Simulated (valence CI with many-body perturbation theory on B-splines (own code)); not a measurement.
# A CI+MBPT run for Md XXXIX

Computed by valence CI with perturbative core correlation (CI+MBPT): three valence electrons over a frozen Dirac-Fock core [Kr] 4d10 4f14, radial functions for each j: 6 s, 6 p, 5 d, 3 f, 1 g, with the one-electron correlation potential Σ1 (screened to all orders), the two-electron term Σ2, the three-electron term Σ3, Breit, model QED; selected single and double excitations, second order for the rest, scaled by the run's own slope (own B-spline code, finite nucleus).

Command, and the settings that its task file holds:

```sh
python run_cv.py task.json out
```

```
atom Md  Z=101  mass_number=258  rms_radius_fm=5.8921
core [Kr] 4d10 4f14
valence 5s2 5p1
avg = 1
basis = S
breit = 1
cap = 10000
capref = 1200
cscale = 1
de = 0.0
dress = 0
eps = 2e-08
extrap = 1
h = 0.27
hh = 1
l2 = 3
lcore = 6
maxit = 60
n2 = 5
natural = 1
nlev = 20
nno = [3, 3, 3, 2, 1]
nroot = 26
nsp = [3, 3, 2, 1, 0]
pt2 = 1
qed = 1
rpa = 1
s1 = 2
s2 = 1
s3 = 1
screen = 1
tol = 2e-05
whole = 1
```

It took 69 s on 1 thread of Arm Neoverse V1, on a shared host.

Log. The first blocks belong to the next ion, which gives the ionisation energy. Fields: 2J, parity (1 odd), roots, reference size, generating configurations, candidates as configurations/state functions, variational space P, stored matrix elements, Davidson steps; e2 is the range of second-order energies in hartree. The first line gives the box (bohr), its intervals, the orbitals and the steps of their self-consistent field. Window is the range of levels sought, series limit the energy at which the first omitted orbital would enter, core excitation an estimate of the first excitation out of the core, left out the lowest levels not solved, and shifts from estimates the range by which levels moved from their first estimate, all in cm⁻¹.

```
rmax 3.8 intervals 57 orbitals 36 references ['5s2 5p', '5s 5p2', '5s2 5d', '5p3', '5s 5p 5d'] scf 3 t 1.0
2J=0 par=0 roots 2 ref 15 generators 2 cand 92/92 P 107/107 nnz 0 it 0
   second order: generators 7 cand 0/0 e2 -0.00000 -0.00000
reference levels 244, estimated 21, window 2159113 1/cm; series limit 5083952, core excitation 2698892
2J=1 par=1 roots 2 ref 25 generators 3 cand 445/644 P 573/843 nnz 0 it 0
2J=1 par=1 roots 2 ref 25 generators 9 cand 797/1204 P 685/1003 nnz 0 it 0
   second order: generators 12 cand 840/1284 e2 -0.00000 -0.00000
2J=1 par=0 roots 3 ref 22 generators 5 cand 376/552 P 632/924 nnz 0 it 0
2J=1 par=0 roots 3 ref 22 generators 9 cand 532/791 P 743/1076 nnz 0 it 0
   second order: generators 13 cand 786/1214 e2 -0.00000 -0.00000
2J=3 par=1 roots 2 ref 39 generators 4 cand 584/1282 P 839/1651 nnz 0 it 3
2J=3 par=1 roots 2 ref 39 generators 8 cand 536/1189 P 875/1718 nnz 0 it 4
   second order: generators 13 cand 726/1627 e2 -0.00000 -0.00000
2J=3 par=0 roots 4 ref 31 generators 7 cand 940/2082 P 812/1610 nnz 0 it 4
2J=3 par=0 roots 4 ref 31 generators 12 cand 804/1809 P 942/1869 nnz 0 it 4
   second order: generators 18 cand 874/2007 e2 -0.00000 -0.00000
2J=5 par=0 roots 2 ref 29 generators 4 cand 537/1256 P 703/1461 nnz 0 it 3
2J=5 par=0 roots 2 ref 29 generators 10 cand 1153/2979 P 824/1729 nnz 0 it 4
   second order: generators 14 cand 1227/3145 e2 -0.00000 -0.00000
left out: unestimated 3602815, estimated 2807408, shifts from estimates -12 to 0
operators 6.1
```

The Davidson iterations converged. The settings are bad on purpose, so the numbers may not be properties of the ion.

The last digits are not significant, and no measured levels were compared; by estimate large intervals hold to a few tenths of a per cent, small ones and those within an open d or f shell to about a per cent. The list stops below the first excitations out of the core.

* Valence energy: -176.4512 hartree
* Ionisation energy: 1501.9 eV (NIST: 1480 ± 70 eV (theoretical))
* Reference configurations for the orbitals: 5s2 5p, 5s 5p2, 5s2 5d, 5p3, 5s 5p 5d
* Radial orbitals: 36
* Box radius: 3.829 bohr
* Largest variational space: 1869
* Lowest levels: (5s^2 5p1/2) J=1/2 0, (5s 5p1/2^2) J=1/2 702230, (5s^2 5p3/2) J=3/2 1097500, (5s 5p1/2 5p3/2) J=3/2 [a] 1717800, (5s 5p1/2 5p3/2) J=5/2 1769600, (5s 5p1/2 5p3/2) J=3/2 [b] 1834600, (5s 5p1/2 5p3/2) J=1/2 1840400 cm⁻¹

Levels are named by their leading jj configuration (3d3/2^4 stands for four electrons in 3d with j = 3/2), which in mixed levels can hold well under half, so a name can repeat and another be missing. Letters in brackets count levels of one name in rising energy.
